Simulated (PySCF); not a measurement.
Members of one family of related compounds. Theory: TDDFT CAM-B3LYP/def2-SVPD, vertical, gas phase, core orbitals frozen in the response (PySCF). Geometries: PBE0-D3(BJ)/def2-SVP; one conformer of each isolated species. Triplets are in the Tamm–Dancoff approximation. 'Strongest' means the level of largest summed f among the lowest 10 singlets; it needn't be the same kind of state in each.

Question: Rank by computed energy of the strongest computed level, lowest first.
A. `[H]/N=C/[SiH2]C(C)(C)C`
B. `CC(C)(C)[SiH2]C(F)F`
C. `C/N=C\[SiH2]C(C)(C)C`
D. `CC(=O)[SiH2]C(C)(C)C`
E. `CC(C)(C)[SiH2]CN`
F. `C#C[SiH2]C(C)(C)C`
G. `CC(C)(C)[SiH2]C(F)=C(F)F`

Answer: G (6.85 eV), C (7.24 eV), D (7.49 eV), A (7.71 eV), E (8.14 eV), F (8.31 eV), B (8.65 eV).

| SMILES | strongest (eV) | LUMO (eV) | f (S1) | first f ≥ 0.01 (nm) | α (au) | f (strongest) | S1 mainly |
| --- | --- | --- | --- | --- | --- | --- | --- |
| CC(C)(C)[SiH2]C(F)=C(F)F | 6.85 | 0.82 | 0.006 | 181 | 102.3 | 0.38 | H→L+1 (40%) |
| C/N=C\[SiH2]C(C)(C)C | 7.24 | 0.32 | 0.000 | 185 | 110.3 | 0.19 | H→L (96%) |
| CC(=O)[SiH2]C(C)(C)C | 7.49 | 0.04 | 0.001 | 166 | 104.1 | 0.17 | H→L (95%) |
| [H]/N=C/[SiH2]C(C)(C)C | 7.71 | 0.25 | 0.002 | 167 | 96.0 | 0.19 | H→L (88%) |
| CC(C)(C)[SiH2]CN | 8.14 | 1.17 | 0.008 | 170 | 98.4 | 0.07 | H→L (73%) |
| C#C[SiH2]C(C)(C)C | 8.31 | 0.98 | 0.000 | 167 | 98.0 | 0.21 | H-1→L (42%) |
| CC(C)(C)[SiH2]C(F)F | 8.65 | 1.07 | 0.003 | 159 | 90.1 | 0.32 | H→L (81%) |

H and L stand for HOMO and LUMO.

- `CC(C)(C)[SiH2]C(F)=C(F)F`: Löwdin shares by element: HOMO carbon 56% or more, fluorine 11% or more (atoms not listed hold the other 34%); LUMO carbon 36% or more, silicon 17%, fluorine 6% or more (atoms not listed hold the other 41%).
- `C/N=C\[SiH2]C(C)(C)C`: Löwdin shares by element: HOMO nitrogen 50%, carbon 24% or more, silicon 10% (atoms not listed hold the other 16%); LUMO nitrogen 31%, carbon 30% or more, silicon 15%, hydrogen 5% or more (atoms not listed hold the other 18%).
- `CC(=O)[SiH2]C(C)(C)C`: Löwdin shares by element: HOMO oxygen 47%, carbon 28% or more, silicon 12%; LUMO carbon 44% or more, oxygen 32%, silicon 11%.
- `[H]/N=C/[SiH2]C(C)(C)C`: Löwdin shares by element: HOMO nitrogen 36%, carbon 26% or more, silicon 10% (atoms not listed hold the other 27%); LUMO carbon 36% or more, nitrogen 36%, silicon 11%, hydrogen 6% or more.
- `CC(C)(C)[SiH2]CN`: Löwdin shares by element: HOMO nitrogen 47%, carbon 16% or more, hydrogen 7% or more, silicon 6% (atoms not listed hold the other 24%); LUMO hydrogen 18% or more, silicon 18%, carbon 13% or more (atoms not listed hold the other 51%).
- `C#C[SiH2]C(C)(C)C`: Löwdin shares by element: HOMO carbon 54% or more, silicon 15% (atoms not listed hold the other 31%); LUMO carbon 40% or more, silicon 20%, hydrogen 5% or more (atoms not listed hold the other 35%).
- `CC(C)(C)[SiH2]C(F)F`: Löwdin shares by element: HOMO carbon 42% or more, silicon 19% (atoms not listed hold the other 39%); LUMO carbon 27% or more, silicon 17% (atoms not listed hold the other 56%).

Without π bonds the low states are Rydberg-like; a valence basis with one diffuse set may place them up to an eV too high.

Cost: 7 timed runs behind this (TDDFT CAM-B3LYP/def2-SVPD; inputs of 19 to 23 atoms) took 3.7 to 12 min of wall time each (median 7.1 min), on one thread of various Arm Neoverse processors. The hosts were shared, so the times are rough.
